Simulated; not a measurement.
Which isomer of H7NP2Si gives these data?

These gas-phase data were calculated for one isomer of H7NP2Si at PBE-D3(BJ)/def2-SVP (harmonic, unscaled wavenumbers; equilibrium rotational constants with average atomic masses):

```
rotational constants            : 5.555, 1.614, 1.337 GHz
all wavenumbers above 1500 cm⁻¹ : 3543, 2329, 2309, 2258, 2252, 2151, 2133
```

Candidates:

(1) `N[SiH2]PP`, a singlet
(2) `PN[SiH2]P`, a singlet

Question: Assign the data to one candidate and say why.

Answer: Candidate (2). 1 mode lies between 3250 and 3800 cm⁻¹, one for each N–H bond, while (1) has 2.

The same quantities for all candidates:

```tsv
	rotational constants (GHz)	wavenumbers above 1500 cm⁻¹	E above the lowest, PBE-D3(BJ)/def2-SVP (kcal/mol)
(1)	4.799, 1.843, 1.52	3588, 3491, 2307, 2297, 2282, 2162, 2150	0.0
(2)	5.555, 1.614, 1.337	3543, 2329, 2309, 2258, 2252, 2151, 2133	7.5
```

Each candidate is one conformer. Programs: an electronic-structure code.

Time and hardware: 4 timed runs behind this (inputs of 11 atoms) took 29 to 77 s of wall time each, on 2 threads of Arm Neoverse V1. The hosts were shared, and the program was a development build.
